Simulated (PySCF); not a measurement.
C3H5N3Si.
Atom-mapped SMILES: `[SiH3:1][c:2]1[cH:3][n:4][n:5][cH:6][n:7]1` (hydrogens: H8, H9, H10 on Si1; H11 on C3; H12 on C6)

Method: PBE0-D3(BJ)/def2-SVP geometry optimisation, gas phase (PySCF); density fitting, grid level 1; the optimiser is geomeTRIC in internal coordinates, started from a GFN2-xTB structure with every atom displaced at random (about 0.01 Å).

The end geometry, which sets the zero of energy:
```
atom  x, y, z in Å
Si1     1.6265    0.6293   -0.0766
C2     -0.2676    0.8115   -0.0236
C3     -0.9204    2.0556    0.0157
N4     -2.2421    2.1599    0.0543
N5     -2.9626    1.0583    0.0549
C6     -2.3287   -0.1095    0.0158
N7     -1.0103   -0.2965   -0.0235
H8      1.9673   -0.8172   -0.1115
H9      2.2082    1.2856    1.1324
H10     2.1446    1.3285   -1.2906
H11    -0.3680    3.0013    0.0168
H12    -2.9682   -0.9991    0.0170
```

Question: These geometries come from the run, each turned onto the end geometry. Order them by energy, lowest first.
A.
```
atom  x, y, z in Å
Si1     1.6263    0.6470   -0.0840
C2     -0.2707    0.8055   -0.0091
C3     -0.9113    2.0496    0.0291
N4     -2.2522    2.1564    0.0265
N5     -2.9647    1.0607    0.0169
C6     -2.3318   -0.1121    0.0199
N7     -1.0167   -0.3028   -0.0061
H8      1.9541   -0.8101   -0.1136
H9      2.2306    1.2814    1.1217
H10     2.1511    1.3375   -1.2991
H11    -0.3595    2.9942    0.0470
H12    -2.9767   -0.9995    0.0319
```
B.
```
atom  x, y, z in Å
Si1     1.6492    0.5923   -0.0795
C2     -0.2620    0.8231   -0.0277
C3     -0.9371    2.0628    0.0082
N4     -2.1969    2.1526    0.0550
N5     -2.9441    1.0490    0.0499
C6     -2.3174   -0.0962    0.0145
N7     -0.9881   -0.2754   -0.0254
H8      1.9375   -0.8020   -0.1172
H9      2.1578    1.2831    1.1313
H10     2.0872    1.3112   -1.2754
H11    -0.3844    2.9973    0.0250
H12    -2.9232   -0.9900    0.0223
```
C.
```
atom  x, y, z in Å
Si1     1.6294    0.6297   -0.0799
C2     -0.2639    0.8212   -0.0165
C3     -0.9256    2.0566    0.0204
N4     -2.2569    2.1609    0.0390
N5     -2.9655    1.0584    0.0350
C6     -2.3227   -0.1091    0.0161
N7     -1.0062   -0.2896   -0.0156
H8      1.9558   -0.8218   -0.1135
H9      2.2264    1.2732    1.1287
H10     2.1503    1.3218   -1.2958
H11    -0.3842    3.0076    0.0361
H12    -2.9585   -1.0011    0.0270
```

Answer: C (0.004 eV), A (0.014 eV), B (0.197 eV).

In the order of the answer:

```tsv
step	E above end (eV)	largest force (eV/Å)	rms force component (eV/Å)	rms distance from end (Å)	rms bond change (Å)	bond most changed (Å)
2	0.004	0.46	0.107	0.015	0.004	C3–N4 +0.009
1	0.014	0.86	0.216	0.022	0.007	C3–N4 +0.019
0	0.197	3.50	0.900	0.037	0.030	C3–N4 -0.063
```

The cost below is that of the whole optimisation. Hardware: one thread, Arm Neoverse V2 (aarch64) (shared host). Cost: 42 s wall, 0.54 GiB resident at most.
